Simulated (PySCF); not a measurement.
# Atomic charges against the basis set

Species: C2H8BNO.
Geometry (PBE0-D3(BJ)/def2-SVP, Å), atoms numbered from 1 in this order:
```xyz
13
C2H8BNO angstrom
B     -0.0910   -1.1620   -0.1831
C      1.2963   -0.3046   -0.3612
O      0.8986    1.0861   -0.4098
C     -0.1838    1.2265    0.4030
N     -1.1058    0.1165    0.0455
H     -0.1490   -1.8415    0.8342
H     -0.4811   -1.7553   -1.1783
H      1.8495   -0.4983   -1.2909
H      2.0039   -0.4329    0.4799
H     -0.6469    2.2138    0.2457
H      0.0476    1.0935    1.4807
H     -1.8109   -0.0704    0.7576
H     -1.5859    0.3270   -0.8299
```

PBE0 throughout (PySCF), one geometry, spherical d and f functions. Geometry: PBE0-D3(BJ)/def2-SVP, one conformer, isolated molecule. Atoms taken as equivalent share a column and are averaged. The first 7 of 9 kinds of atom are listed.

Mulliken charges (e):

```tsv
basis	functions	B1	C2	O3	C4	N5	H6/H7	H8/H9
STO-3G	33	+0.045	-0.150	-0.212	+0.050	-0.341	-0.104	+0.060
6-31G	61	+0.167	-0.250	-0.505	+0.066	-0.780	-0.072	+0.159
pcSseg-0	61	+0.146	-0.465	-0.667	+0.130	-0.839	+0.003	+0.225
6-31G*	86	+0.031	-0.212	-0.470	+0.052	-0.719	-0.062	+0.155
cc-pVDZ	110	-0.180	+0.062	-0.317	+0.192	-0.019	-0.077	+0.025
def2-SVP	110	-0.173	+0.076	-0.404	+0.261	-0.133	-0.060	+0.032
6-311+G(2d,p)	183	-0.007	-0.243	-0.291	-0.086	-0.421	-0.047	+0.126
aug-cc-pVDZ	187	-1.250	+0.740	-0.582	+1.165	-0.226	+0.615	-0.333
def2-TZVP	203	-0.279	-0.121	-0.280	+0.004	-0.229	-0.024	+0.097
IGLO-III	255	+0.033	-0.223	-0.304	-0.010	-0.352	-0.075	+0.110
cc-pVTZ	262	-0.292	-0.077	-0.267	+0.064	+0.029	-0.024	+0.069
```

IAO charges (e):

```tsv
basis	functions	B1	C2	O3	C4	N5	H6/H7	H8/H9
STO-3G	33	-0.169	-0.256	-0.213	-0.040	-0.276	-0.037	+0.118
6-31G	61	-0.227	-0.217	-0.362	+0.014	-0.329	-0.026	+0.140
pcSseg-0	61	-0.239	-0.209	-0.359	+0.032	-0.321	-0.027	+0.138
6-31G*	86	-0.215	-0.190	-0.377	+0.058	-0.317	-0.033	+0.129
cc-pVDZ	110	-0.237	-0.189	-0.374	+0.058	-0.309	-0.028	+0.129
def2-SVP	110	-0.232	-0.183	-0.376	+0.064	-0.304	-0.031	+0.127
6-311+G(2d,p)	183	-0.235	-0.196	-0.392	+0.056	-0.323	-0.027	+0.135
aug-cc-pVDZ	187	-0.238	-0.194	-0.391	+0.056	-0.318	-0.027	+0.135
def2-TZVP	203	-0.234	-0.194	-0.391	+0.059	-0.323	-0.028	+0.134
IGLO-III	255	-0.235	-0.196	-0.392	+0.056	-0.324	-0.027	+0.135
cc-pVTZ	262	-0.235	-0.195	-0.388	+0.058	-0.323	-0.027	+0.134
```

Hirshfeld charges (e):

| basis | functions | B1 | C2 | O3 | C4 | N5 | H6/H7 | H8/H9 |
| --- | --- | --- | --- | --- | --- | --- | --- | --- |
| STO-3G | 33 | -0.048 | -0.028 | -0.146 | +0.128 | +0.005 | -0.122 | +0.002 |
| 6-31G | 61 | -0.058 | -0.061 | -0.175 | +0.075 | -0.031 | -0.109 | +0.029 |
| pcSseg-0 | 61 | -0.059 | -0.073 | -0.154 | +0.076 | -0.024 | -0.111 | +0.025 |
| 6-31G* | 86 | -0.058 | -0.062 | -0.161 | +0.071 | -0.032 | -0.109 | +0.027 |
| cc-pVDZ | 110 | -0.053 | -0.077 | -0.135 | +0.064 | -0.041 | -0.110 | +0.026 |
| def2-SVP | 110 | -0.057 | -0.079 | -0.144 | +0.066 | -0.040 | -0.109 | +0.028 |
| 6-311+G(2d,p) | 183 | -0.037 | -0.079 | -0.156 | +0.059 | -0.068 | -0.103 | +0.030 |
| aug-cc-pVDZ | 187 | -0.041 | -0.083 | -0.151 | +0.055 | -0.072 | -0.100 | +0.032 |
| def2-TZVP | 203 | -0.043 | -0.080 | -0.150 | +0.058 | -0.065 | -0.103 | +0.030 |
| IGLO-III | 255 | -0.041 | -0.083 | -0.151 | +0.055 | -0.072 | -0.101 | +0.031 |
| cc-pVTZ | 262 | -0.044 | -0.081 | -0.145 | +0.058 | -0.063 | -0.105 | +0.030 |

Some averages cover members that differ in this geometry, most widely: H8/H9, Mulliken in aug-cc-pVDZ -0.402 to -0.263; H6/H7, Mulliken in aug-cc-pVDZ +0.596 to +0.633; H8/H9, IAO in 6-31G +0.126 to +0.155; H8/H9, IAO in pcSseg-0 +0.123 to +0.152 e.

Question: Which scheme is steadiest as the basis changes?

Answer: Largest range over the bases for any column: Hirshfeld 0.08 e, IAO 0.18 e, Mulliken 1.42 e. Hirshfeld charges move least and Mulliken charges most, counted in e. Without the minimal STO-3G basis the ranges are Hirshfeld 0.05, IAO 0.05, Mulliken 1.42 e.

Question: How much do the charges still move between the two largest bases, IGLO-III and cc-pVTZ?

Answer: At most, over all atoms: Mulliken 0.382 e, IAO 0.005 e, Hirshfeld 0.009 e.

Question: What do the same runs give for the total energy, the frontier levels and the dipole moment?

Answer: 
| basis | energy (Eh) | HOMO (eV) | LUMO (eV) | μ (D) |
| --- | --- | --- | --- | --- |
| STO-3G | -232.5994 | -4.26 | 7.75 | 4.82 |
| 6-31G | -235.4873 | -7.03 | 1.39 | 4.59 |
| pcSseg-0 | -235.0200 | -7.21 | 1.00 | 4.71 |
| 6-31G* | -235.5592 | -7.01 | 1.52 | 4.42 |
| cc-pVDZ | -235.5800 | -7.09 | 0.89 | 4.40 |
| def2-SVP | -235.3951 | -7.15 | 0.87 | 4.46 |
| 6-311+G(2d,p) | -235.6396 | -7.31 | -0.40 | 4.27 |
| aug-cc-pVDZ | -235.5993 | -7.29 | -0.58 | 4.23 |
| def2-TZVP | -235.6580 | -7.29 | 0.30 | 4.29 |
| IGLO-III | -235.6653 | -7.30 | -0.06 | 4.26 |
| cc-pVTZ | -235.6525 | -7.26 | 0.35 | 4.28 |

The dipole is fixed by the density alone, so its range of 0.59 D shows that the density itself changes with the basis, not only its division among atoms.

Time and hardware: 11 timed runs behind this (inputs of 13 atoms) needed 2.7 to 28 s of wall time each (median 8.6 s), on one thread of Arm Neoverse V1. Of these: PBE0/STO-3G NMR shielding, 2.7 s; PBE0/6-31G NMR shielding, 5.2 s; PBE0/def2-SVP NMR shielding, 8 s; PBE0/6-311+G(2d,p) NMR shielding, 16 s; PBE0/def2-TZVP NMR shielding, 20 s; PBE0/cc-pVTZ NMR shielding, 28 s. Each time covers all that its run computed. The hosts were shared, so the times are rough.
